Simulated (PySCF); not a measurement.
HBrOPb (SMILES [OH][Pb][Br]), singlet, at a GFN2-xTB geometry (such geometries of metal compounds can be far from the true shape) (core potentials on Pb); B3LYP/def2-SVP, C-PCM(dichloromethane) run with PySCF.

Here is a job for PySCF.
```python
from pyscf import gto, scf, dft, solvent

mol = gto.Mole()
mol.atom = '''
    Pb   -0.075698   -0.404766    0.574103
    Br    0.381600    1.437561   -1.123806
    O    -0.760757   -1.803934   -0.877925
    H    -1.062676   -2.692345   -0.719858
'''
mol.basis = 'def2-svp'
mol.ecp = {'Pb': 'def2-svp'}
mol.charge = 0
mol.spin = 0
mol.verbose = 4
mol.build()

mf = dft.RKS(mol)
mf.xc = 'b3lyp'
mf = mf.PCM()
mf.with_solvent.method = 'C-PCM'
mf.with_solvent.eps = 8.93
mf.kernel()
```

The log (banner, timings and long lists left out):

```
PySCF version 2.14.0

[INPUT] verbose = 4
[INPUT] num. atoms = 4
[INPUT] num. electrons = 66
[INPUT] charge = 0
[INPUT] spin (= nelec alpha-beta = 2S) = 0
[INPUT] symmetry False subgroup None
[INPUT] Mole.unit = angstrom
[INPUT] Symbol           X                Y                Z      unit          X                Y                Z       unit  Magmom
[INPUT]  1 Pb    -0.075698000000  -0.404766000000   0.574103000000 AA   -0.143048488177  -0.764896884536   1.084897437291 Bohr   0.0
[INPUT]  2 Br     0.381600000000   1.437561000000  -1.123806000000 AA    0.721119489134   2.716596577356  -2.123685557143 Bohr   0.0
[INPUT]  3 O     -0.760757000000  -1.803934000000  -0.877925000000 AA   -1.437622377346  -3.408941206791  -1.659037807909 Bohr   0.0
[INPUT]  4 H     -1.062676000000  -2.692345000000  -0.719858000000 AA   -2.008166599148  -5.087794682842  -1.360334468577 Bohr   0.0

nuclear repulsion = 259.53723445364
number of shells = 31
number of NR pGTOs = 166
number of NR cGTOs = 77
basis = def2-svp
ecp = {'Pb': 'def2-svp'}

******** <class 'pyscf.solvent._attach_solvent.PCMRKS'> ********
method = PCMRKS
initial guess = minao
damping factor = 0
level_shift factor = 0
DIIS = <class 'pyscf.scf.diis.CDIIS'>
diis_start_cycle = 1
diis_space = 8
diis_damp = 0
SCF conv_tol = 1e-09
SCF conv_tol_grad = None
SCF max_cycles = 50
direct_scf = True
direct_scf_tol = 1e-13
XC library pyscf.dft.libxc version 7.1.2
    S. Lehtola, C. Steigemann, M. J. T. Oliveira, and M. A. L. Marques,  SoftwareX 7, 1–5 (2018)
XC functionals = b3lyp
    P. J. Stephens, F. J. Devlin, C. F. Chabalowski, and M. J. Frisch,  J. Phys. Chem. 98, 11623 (1994)
radial grids:
    Treutler-Ahlrichs [JCP 102, 346 (1995); DOI:10.1063/1.469408] (M4) radial grids

becke partition: Becke, JCP 88, 2547 (1988); DOI:10.1063/1.454033
pruning grids: <function nwchem_prune>
grids dens level: 3
symmetrized grids: False
atomic radii adjust function: <function treutler_atomic_radii_adjust>
small_rho_cutoff = 0
******** <class 'pyscf.solvent.pcm.PCM'> (In testing) ********

WARN: PCM is an experimental feature. It is still in testing.
Features and APIs may be changed in the future.

lebedev_order = 29 (302 grids per sphere)
eps = 8.93
frozen = False
Set gradient conv threshold to 3.16228e-05
Initial guess from minao.
tot grids = 67544
PCM E_diel = -0.199376583290246
Solvent Energy = -0.199376583290246
init E= -2817.86684016301
  HOMO = -0.420450284787872  LUMO = -0.368602920011945  gap/eV = 1.41084
PCM E_diel = -0.109429585311648
Solvent Energy = -0.109429585311648
cycle= 1 E= -2841.39875771733  delta_E= -23.5  |g|= 2.09  |ddm|= 13.4
  HOMO = 0.0019699669655604  LUMO = 0.0756769934824575  gap/eV = 2.00567
PCM E_diel = -0.15421670514553
Solvent Energy = -0.15421670514553
cycle= 2 E= -2840.32463271367  delta_E= 1.07  |g|= 3.12  |ddm|= 7.22
  HOMO = -0.26375070669787  LUMO = -0.0564571416534557  gap/eV = 5.64075
PCM E_diel = -0.049344016578039
Solvent Energy = -0.049344016578039
cycle= 3 E= -2842.44014882891  delta_E= -2.12  |g|= 0.964  |ddm|= 3.82
  HOMO = -0.225030571642922  LUMO = -0.0804326122797647  gap/eV = 3.93471
PCM E_diel = -0.0123560638359822
Solvent Energy = -0.0123560638359822
cycle= 4 E= -2842.62096452289  delta_E= -0.181  |g|= 0.438  |ddm|= 1.34
  HOMO = -0.254422723557714  LUMO = -0.0831908869781657  gap/eV = 4.65946
PCM E_diel = -0.0173253023955111
Solvent Energy = -0.0173253023955111
cycle= 5 E= -2842.65687310756  delta_E= -0.0359  |g|= 0.049  |ddm|= 0.289
  HOMO = -0.254826386532431  LUMO = -0.0810319022449875  gap/eV = 4.72919
PCM E_diel = -0.0183801732014289
Solvent Energy = -0.0183801732014289
cycle= 6 E= -2842.65720096577  delta_E= -0.000328  |g|= 0.00821  |ddm|= 0.0436
  HOMO = -0.254979272627066  LUMO = -0.0806683081140775  gap/eV = 4.74324
PCM E_diel = -0.0184142411433916
Solvent Energy = -0.0184142411433916
cycle= 7 E= -2842.65721556304  delta_E= -1.46e-05  |g|= 0.00139  |ddm|= 0.00915
  HOMO = -0.255052526890522  LUMO = -0.0807322922550213  gap/eV = 4.74350
PCM E_diel = -0.0184459882065306
Solvent Energy = -0.0184459882065306
cycle= 8 E= -2842.65721598244  delta_E= -4.19e-07  |g|= 0.000466  |ddm|= 0.0025
  HOMO = -0.255027236396191  LUMO = -0.0807370504255687  gap/eV = 4.74268
PCM E_diel = -0.0184319966147832
Solvent Energy = -0.0184319966147832
cycle= 9 E= -2842.65721604255  delta_E= -6.01e-08  |g|= 7.92e-05  |ddm|= 0.000778
  HOMO = -0.255028917470365  LUMO = -0.080740325827044  gap/eV = 4.74263
PCM E_diel = -0.0184315816655996
Solvent Energy = -0.0184315816655996
cycle= 10 E= -2842.65721604402  delta_E= -1.47e-09  |g|= 2.06e-05  |ddm|= 0.000121
  HOMO = -0.255026076998089  LUMO = -0.0807380453991726  gap/eV = 4.74262
PCM E_diel = -0.0184316091480346
Solvent Energy = -0.0184316091480346
cycle= 11 E= -2842.65721604413  delta_E= -1.02e-10  |g|= 6.49e-06  |ddm|= 3.61e-05
  HOMO = -0.255025769587595  LUMO = -0.0807386832189323  gap/eV = 4.74259
PCM E_diel = -0.0184313868762031
Solvent Energy = -0.0184313868762031
Extra cycle  E= -2842.65721604413  delta_E= 4.55e-13  |g|= 9.13e-06  |ddm|= 1.93e-05
converged SCF energy = -2842.65721604413
```
